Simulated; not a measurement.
Ionisation ladder of mendelevium, from Md XXIII to Md XLIV. Each ion is in the ground configuration listed by NIST, and IE = E(next ion) - E(this ion). All-electron calculation, Dirac Kohn-Sham, BLYP, spin-unpolarised, spherical densities, finite nucleus; open shells fill j = l - 1/2 first; Fermi nuclear charge, rms radius 5.89 fm (estimated from 0.836 A^(1/3) + 0.57 fm). Program: a radial shooting solver on a logarithmic mesh with Libxc functionals.

Md XXIII: configuration [Xe] 4f14 5d10 6s1; E (hartree) -35649.6497; IE, Delta-SCF (eV) 491.83; IE, NIST (eV) 486; kind theory; error (eV) +5.8
Md XXIV: configuration [Xe] 4f14 5d10; E (hartree) -35631.5751; IE, Delta-SCF (eV) 658.45; IE, NIST (eV) 659; kind theory; error (eV) -0.5
Md XXV: configuration [Xe] 4f14 5d9; E (hartree) -35607.3773; IE, Delta-SCF (eV) 691.86; IE, NIST (eV) 690; kind theory; error (eV) +1.9
Md XXVI: configuration [Xe] 4f14 5d8; E (hartree) -35581.9519; IE, Delta-SCF (eV) 725.66; IE, NIST (eV) 723; kind theory; error (eV) +2.7
Md XXVII: configuration [Xe] 4f14 5d7; E (hartree) -35555.2844; IE, Delta-SCF (eV) 759.83; IE, NIST (eV) 760; kind theory; error (eV) -0.2
Md XXVIII: configuration [Xe] 4f14 5d6; E (hartree) -35527.3610; IE, Delta-SCF (eV) 794.38; IE, NIST (eV) 794; kind theory; error (eV) +0.4
Md XXIX: configuration [Xe] 4f14 5d5; E (hartree) -35498.1681; IE, Delta-SCF (eV) 829.29; IE, NIST (eV) 828; kind theory; error (eV) +1.3
Md XXX: configuration [Xe] 4f14 5d4; E (hartree) -35467.6922; IE, Delta-SCF (eV) 886.07; IE, NIST (eV) 885; kind theory; error (eV) +1.1
Md XXXI: configuration [Xe] 4f14 5d3; E (hartree) -35435.1297; IE, Delta-SCF (eV) 922.55; IE, NIST (eV) 920; kind theory; error (eV) +2.5
Md XXXII: configuration [Xe] 4f14 5d2; E (hartree) -35401.2266; IE, Delta-SCF (eV) 959.37; IE, NIST (eV) 958; kind theory; error (eV) +1.4
Md XXXIII: configuration [Xe] 4f14 5d1; E (hartree) -35365.9705; IE, Delta-SCF (eV) 996.52; IE, NIST (eV) 994; kind theory; error (eV) +2.5
Md XXXIV: configuration [Xe] 4f14; E (hartree) -35329.3489; IE, Delta-SCF (eV) 1165.1; IE, NIST (eV) 1160; kind theory; error (eV) +5.1
Md XXXV: configuration [Kr] 4d10 4f14 5s2 5p5; E (hartree) -35286.5305; IE, Delta-SCF (eV) 1204.0; IE, NIST (eV) 1210; kind theory; error (eV) -6.0
Md XXXVI: configuration [Kr] 4d10 4f14 5s2 5p4; E (hartree) -35242.2831; IE, Delta-SCF (eV) 1243.1; IE, NIST (eV) 1250; kind theory; error (eV) -6.9
Md XXXVII: configuration [Kr] 4d10 4f14 5s2 5p3; E (hartree) -35196.5985; IE, Delta-SCF (eV) 1282.5; IE, NIST (eV) 1290; kind theory; error (eV) -7.5
Md XXXVIII: configuration [Kr] 4d10 4f14 5s2 5p2; E (hartree) -35149.4692; IE, Delta-SCF (eV) 1460.1; IE, NIST (eV) 1430; kind theory; error (eV) +30.1
Md XXXIX: configuration [Kr] 4d10 4f14 5s2 5p1; E (hartree) -35095.8100; IE, Delta-SCF (eV) 1504.0; IE, NIST (eV) 1480; kind theory; error (eV) +24.0
Md XL: configuration [Kr] 4d10 4f14 5s2; E (hartree) -35040.5379; IE, Delta-SCF (eV) 1634.3; IE, NIST (eV) 1620; kind theory; error (eV) +14.3
Md XLI: configuration [Kr] 4d10 4f14 5s1; E (hartree) -34980.4768; IE, Delta-SCF (eV) 1679.3; IE, NIST (eV) 1660; kind theory; error (eV) +19.3
Md XLII: configuration [Kr] 4d10 4f14; E (hartree) -34918.7655; IE, Delta-SCF (eV) 1992.0; IE, NIST (eV) 1840; kind theory; error (eV) +152.0
Md XLIII: configuration [Kr] 4d10 4f13; E (hartree) -34845.5597; IE, Delta-SCF (eV) 2068.5; IE, NIST (eV) 1930; kind theory; error (eV) +138.5
Md XLIV: configuration [Kr] 4d10 4f12; E (hartree) -34769.5444; IE, Delta-SCF (eV) 2146.0; IE, NIST (eV) 2020; kind theory; error (eV) +126.0

Reference values: NIST Atomic Spectra Database (exp. = measured, semi-emp. = semi-empirical, theory = theoretical value adopted there). The ionisation energy per charge of the ion left behind rises most, in proportion, at Md XXIV ([Xe] 4f14 5d10), from 21.384 to 27.436 eV. Spin polarisation and multiplet splitting are left out, so open shells lie too high by an amount that depends on their filling.

Beside tabulated values, note that spin-unpolarised runs miss the spin-polarisation part of the exchange energy of open shells.

Timing: 23 timed runs behind this took 0.1 to 0.17 s of wall time each (median 0.13 s), on one thread (processor not recorded).
